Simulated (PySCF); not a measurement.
Compound: C₆H₉FO₂.
Structure used (PBE0-D3(BJ)/def2-SVP), in Å, numbered top down from 1:
```
atom  x, y, z in Å
C1     2.6876    0.2275    0.4408
C2     1.9181   -0.0197   -0.6156
C3     0.4316    0.1672   -0.6315
F4     0.0951    0.8250   -1.8059
C5    -0.3135   -1.1708   -0.6361
O6    -1.6972   -1.0007   -0.5359
C7    -2.0311   -0.2578    0.6083
C8    -1.3599    1.0954    0.5591
O9     0.0453    0.9433    0.4420
H10    3.7672    0.0636    0.4069
H11    2.2529    0.6146    1.3656
H12    2.3349   -0.3995   -1.5538
H13   -0.1083   -1.7025   -1.5755
H14    0.0788   -1.7730    0.2081
H15   -1.7167   -0.7981    1.5253
H16   -3.1259   -0.1517    0.6267
H17   -1.7418    1.6737   -0.2992
H18   -1.5359    1.6674    1.4809
```

Level: wB97X-D/def2-SVPD in PySCF, non-relativistic, on one gas-phase PBE0-D3(BJ)/def2-SVP geometry that isn't relaxed in the solvent. The solvent is an IEF-PCM continuum (Bondi radii, 1.10 Å for H, scaled by 1.2), and excitations are vertical TDDFT with non-equilibrium linear response and a frozen core. Specific hydrogen bonds and non-electrostatic terms are outside this model.

Gas-phase singlets (H = HOMO, L = LUMO):

```json
{"state": "S1", "E (eV)": "6.722", "λ (nm)": "184", "f": "0.035", "leading configurations": "H→L 91%"}
{"state": "S2", "E (eV)": "7.492", "λ (nm)": "165", "f": "0.312", "leading configurations": "H-1→L 89%"}
{"state": "S3", "E (eV)": "7.649", "λ (nm)": "162", "f": "0.024", "leading configurations": "H→L+1 70%"}
{"state": "S4", "E (eV)": "8.006", "λ (nm)": "155", "f": "0.025", "leading configurations": "H-2→L 57%, H-1→L+2 9%, H→L+1 9%"}
{"state": "S5", "E (eV)": "8.023", "λ (nm)": "155", "f": "0.034", "leading configurations": "H-3→L 31%, H-4→L 23%, H-1→L+2 13%"}
```

Question: What are the lowest 5 singlets in chloroform (ε = 4.711)?

Answer: 
```csv
state,E (eV),λ (nm),f,leading configurations,change by rank (eV)
S1,6.729,184,0.060,H→L 91%,+0.007
S2,7.340,169,0.393,H-1→L 94%,-0.152
S3,7.705,161,0.012,"H→L+1 63%, H-2→L 11%",+0.056
S4,8.012,155,0.017,"H-4→L 46%, H-3→L 12%, H→L+1 9%",+0.006
S5,8.039,154,0.021,"H-2→L 55%, H-3→L 28%",+0.016
```

Question: How do the frontier levels move from gas to chloroform?

Answer: 
```tsv
orbital	gas (eV)	solvent (eV)	change (eV)	Löwdin shares, gas	Löwdin shares, solvent
LUMO+2	2.70	2.88	+0.18	C1 16 %, H10 10 %, C2 10 %, H12 9 %	C1 18 %, H10 11 %, C2 9 %, C8 8 %
LUMO+1	2.34	2.46	+0.12	C7 13 %, C1 10 %, C8 9 %, C5 8 %	C1 13 %, C7 10 %, C5 9 %, C8 8 %
LUMO	1.48	1.51	+0.03	C1 35 %, C2 31 %, C3 6 %, H11 6 %	C1 34 %, C2 30 %, C3 6 %, H11 6 %
HOMO	-9.34	-9.34	0.00	O6 36 %, O9 16 %, C5 9 %, C7 8 %	O6 36 %, O9 16 %, C5 9 %, C7 9 %
HOMO-1	-9.99	-9.97	+0.02	C2 37 %, C1 36 %, O9 5 %	C2 37 %, C1 36 %, O9 5 %
HOMO-2	-10.64	-10.63	+0.01	O6 34 %, O9 27 %, C5 10 %, C7 8 %	O6 34 %, O9 26 %, C5 10 %, C7 8 %
HOMO-3	-11.06	-11.04	+0.02	O9 28 %, C8 13 %, F4 11 %, O6 10 %	O9 29 %, C8 14 %, F4 10 %, O6 9 %
```

The HOMO–LUMO gap goes from 10.83 to 10.84 eV.

Cost: of two timed runs behind this (TDDFT wB97X-D/def2-SVPD; inputs of 18 atoms), the shorter needed 2.1 min of wall time and the longer 9.8 min, on one thread of Arm Neoverse N1. The hosts were shared, so the times are rough.
